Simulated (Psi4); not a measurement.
C₃H₇O₂, charge -1, singlet, at a GFN2-xTB geometry (a state made from the parent by changing its charge) (a gas-phase anion, which may not be bound at this level); CAM-B3LYP/STO-3G (Psi4).

Psi4 was given this input:
```
memory 2 GB

molecule {
-1 1
C     1.16148178    1.07440931   -0.01354193
C     0.58090193   -0.37898641    0.11992827
O     0.95245009   -1.03689518    1.18436146
C    -0.99023775   -0.23630440    0.04919814
O    -1.46724584    0.33697079   -1.17264370
H     0.90045085    1.65004019    0.87414380
H     2.24706218    1.02474447   -0.08483372
H     0.76101945    1.56673367   -0.89947361
H     0.85550716   -0.89054420   -0.87139428
H    -1.31548879    0.37882895    0.90120237
H    -1.41362368   -1.24223813    0.17707521
H    -2.42943692    0.35711934   -1.12396889
}

set {
  basis sto-3g
  dft_radial_points 150
}

energy('cam-b3lyp')
print_variables()
```

**Question.** Write the output that Psi4 gives for this input, abridged.

**Answer.** 
```
   => Loading Basis Set <=

    Name: STO-3G
    Role: ORBITAL
    Keyword: BASIS

         ---------------------------------------------------------
                                   SCF
               by Justin Turney, Rob Parrish, Andy Simmonett
                          and Daniel G. A. Smith
                              RKS Reference
         ---------------------------------------------------------

  ==> Geometry <==

    Molecular point group: c1
    Full point group: C1

    Geometry (in Angstrom), charge = -1, multiplicity = 1:

       Center              X                  Y                   Z               Mass
    ------------   -----------------  -----------------  -----------------  -----------------
         C            1.156231027417     1.111971834875    -0.027122532637    12.000000000000
         C            0.575651177417    -0.341423885125     0.106347667363    12.000000000000
         O            0.947199337417    -0.999332655125     1.170780857363    15.994914619570
         C           -0.995488502583    -0.198741875125     0.035617537363    12.000000000000
         O           -1.472496592583     0.374533314875    -1.186224302637    15.994914619570
         H            0.895200097417     1.687602714875     0.860563197363     1.007825032230
         H            2.241811427417     1.062306994875    -0.098414322637     1.007825032230
         H            0.755768697417     1.604296194875    -0.913054212637     1.007825032230
         H            0.850256407417    -0.852981675125    -0.884974882637     1.007825032230
         H           -1.320739542583     0.416391474875     0.887621767363     1.007825032230
         H           -1.418874432583    -1.204675605125     0.163494607363     1.007825032230
         H           -2.434687672583     0.394681864875    -1.137549492637     1.007825032230

  Running in c1 symmetry.

  Rotational constants: A =      0.27244  B =      0.12239  C =      0.09239 [cm^-1]
  Rotational constants: A =   8167.58363  B =   3669.29187  C =   2769.64947 [MHz]
  Nuclear repulsion =  182.882970867739573

  Charge       = -1
  Multiplicity = 1
  Electrons    = 42
  Nalpha       = 21
  Nbeta        = 21

  ==> Algorithm <==

  SCF Algorithm Type is DF.
  DIIS enabled.
  MOM disabled.
  Fractional occupation disabled.
  Guess Type is SAD.
  Energy threshold   = 1.00e-06
  Density threshold  = 1.00e-06
  Integral threshold = 1.00e-12

  ==> Primary Basis <==

  Basis Set: STO-3G
    Blend: STO-3G
[...]
   @DF-RKS iter   4:  -265.07233601635579   -1.76893e-03   6.35705e-04 DIIS/ADIIS
   @DF-RKS iter   5:  -265.07262152787860   -2.85512e-04   1.10672e-04 DIIS/ADIIS
   @DF-RKS iter   6:  -265.07263021066200   -8.68278e-06   3.08424e-05 DIIS
   @DF-RKS iter   7:  -265.07263095931393   -7.48652e-07   5.37016e-06 DIIS
   @DF-RKS iter   8:  -265.07263098525715   -2.59432e-08   1.38330e-06 DIIS
   @DF-RKS iter   9:  -265.07263098690095   -1.64380e-09   1.76996e-07 DIIS
  Energy and wave function converged.

  ==> Post-Iterations <==

   Electrons on quadrature grid:
      Ntotal   =   42.0000239911 ; deviation = 2.399e-05

    Orbital Energies [Eh]
    ---------------------

    Doubly Occupied:

[...]
    Virtual:

[...]
    Final Occupation by Irrep:
              A
    DOCC [    21 ]
    NA   [    21 ]
    NB   [    21 ]

  @DF-RKS Final Energy:  -265.07263098690095

   => Energetics <=

    Nuclear Repulsion Energy =            182.8829708677395729
    One-Electron Energy =                -737.6544810010568654
    Two-Electron Energy =                 316.3276768168352078
    DFT Exchange-Correlation Energy =     -26.6287976704188374
    Empirical Dispersion Energy =           0.0000000000000000
    VV10 Nonlocal Energy =                  0.0000000000000000
    Total Energy =                       -265.0726309869009469

Computation Completed

Properties will be evaluated at   0.000000,   0.000000,   0.000000 [a0]

Properties computed using the SCF density matrix

 Multipole Moments:

 ------------------------------------------------------------------------------------
     Multipole            Electronic (a.u.)      Nuclear  (a.u.)        Total (a.u.)
 ------------------------------------------------------------------------------------

 L = 1.  Multiply by 2.5417464519 to convert [e a0] to [Debye]
 Dipole X            :         -1.0196036           -0.4068218           -1.4264254
 Dipole Y            :         -2.0544625            2.9102986            0.8558361
 Dipole Z            :          0.3359457           -1.0522087           -0.7162630
 Magnitude           :                                                    1.8111260

 ------------------------------------------------------------------------------------

  Variable Map:
  ----------------------------------------------------------------------------
[...]
  Array Variable Map:
  ----------------------------------------------------------------------------
[...]
[...]
```
